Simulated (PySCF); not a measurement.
## Core-level binding energies of Cu(SMe2)(NH2)

Compound: Cu(SMe2)(NH2), C2H8CuNS (singlet state).
Geometry (PBE0-D3(BJ)/def2-SVP, Å), atoms numbered from 1 in this order:
```
atom  x, y, z in Å
Cu1   -0.808    0.152   -1.314
S2    -0.686    0.033    0.877
C3     0.474    1.333    1.362
C4     0.315   -1.438    1.198
H5     1.411    1.255    0.794
H6     0.672    1.274    2.442
H7    -0.009    2.291    1.132
H8     1.258   -1.401    0.638
H9     0.508   -1.531    2.277
H10   -0.274   -2.300    0.859
N11   -0.906    0.386   -3.118
H12   -0.159   -0.104   -3.615
H13   -1.767   -0.003   -3.508
```

Computed, not measured: delta-SCF UKS SCAN, pcX-2 on the ionised atom (unc-x2c-TZVPall on a metal), pcseg-1 elsewhere, spin-free X2C (PySCF). These are vertical core ionisation energies against the vacuum level, from separate self-consistent calculations with and without the core hole.

Task: List the computed XPS lines with their assignment.

Result: 
```
atom(s)                    environment     level  binding energy (eV)  2p1/2 (eV)  count
    Cu1       copper bonded to N and S  Cu 2p3/2               937.35      958.00      1
     S2    sulfur bonded to 2 C and Cu      S 1s              2478.21           –      1
  C3/C4     carbon bonded to S and 3 H      C 1s               291.59           –      2
    N11  nitrogen bonded to Cu and 2 H      N 1s               402.27           –      1
```

Task: Which effective nuclear charge Zeff reproduces each element's mean 1s value in the hydrogen-like formula E = 13.606 eV × Zeff²?

Result: C (Z = 6): mean 291.6 eV, Zeff = 4.63, Z − Zeff = 1.37; N (Z = 7): mean 402.3 eV, Zeff = 5.44, Z − Zeff = 1.56; S (Z = 16): mean 2478.2 eV, Zeff = 13.50, Z − Zeff = 2.50. Means run over the listed sites, weighted by atom count.

Task: Which photon energy gives electrons from N 1s of N11 a kinetic energy of 20 eV, and what is their de Broglie wavelength?

Result: hν = 402.27 + 20 = 422.27 eV, recoil neglected; λ = 12.264 Å/√(E/eV) = 2.74 Å.

Topologically equivalent atoms share the value of their first member; where this conformer doesn't relate them by symmetry, their own values could differ. Not every level is listed. The unrestricted hole states depart most from a pure doublet (⟨S²⟩ = 0.75; over 0.85 named) for C 1s of C3/C4 (0.90), which makes this value less certain. 2p3/2 and 2p1/2 are the ΔSCF energy of one spin-free 2p hole plus the eigenvalues of a spin–orbit and ligand-field matrix of the shell. 2p1/2 minus 2p3/2 (ligand field included): Cu 20.65 eV. Satellites of the metal's 2p lines aren't described. Isolated species at its PBE0-D3(BJ)/def2-SVP geometry, gas phase. Metal 2p energies of this one-determinant scheme are less reliable than its 1s energies.

Hardware: an Arm Neoverse V2 with one thread, shared host with 32 logical CPUs at a one-minute load of 20. Cost: 41 s, 0.62 GiB resident at most.
